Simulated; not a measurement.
The bromine ion Br+, 34 electrons, occupied as [Ar] 3d10 4s2 4p4.

Calculated with a radial shooting solver on a logarithmic mesh with Libxc functionals: Dirac Kohn-Sham, LDA (Slater exchange, Perdew-Wang correlation), spin-unpolarised, spherical densities, finite nucleus; open shells fill j = l - 1/2 first; Fermi nuclear charge, rms radius 4.1629 fm.

Energy parts (hartree):
total: -2602.82032
kinetic: 2668.09407
electron-nucleus: -6276.64697
Hartree: 1094.25035
exchange-correlation: -88.51776

Orbitals (lengths in bohr, moments of r in powers of bohr):
orbital  occ.  eigenvalue (hartree)      <r>
1s1/2       2             -488.8501  0.04280
2s1/2       2             -63.97527   0.1896
2p1/2       2             -57.70723   0.1629
2p3/2       4             -55.96490   0.1668
3s1/2       2              -9.12122   0.5524
3p1/2       2              -6.94112   0.5576
3p3/2       4              -6.68953   0.5682
3d3/2       4              -2.89249   0.5879
3d5/2       6              -2.85250   0.5921
4s1/2       2              -1.12154    1.630
4p1/2       2              -0.66049    1.934
4p3/2       2              -0.63903    1.972

The highest occupied level is 4p3/2 at -17.389 eV. Summed over all electrons, <r^2> = 31.33 bohr^2, which gives a Langevin (diamagnetic) susceptibility term of -24.8 x 10^-6 cm^3/mol.

Run time: the calculation behind this took 0.09 s (wall time) on one thread (processor not recorded).
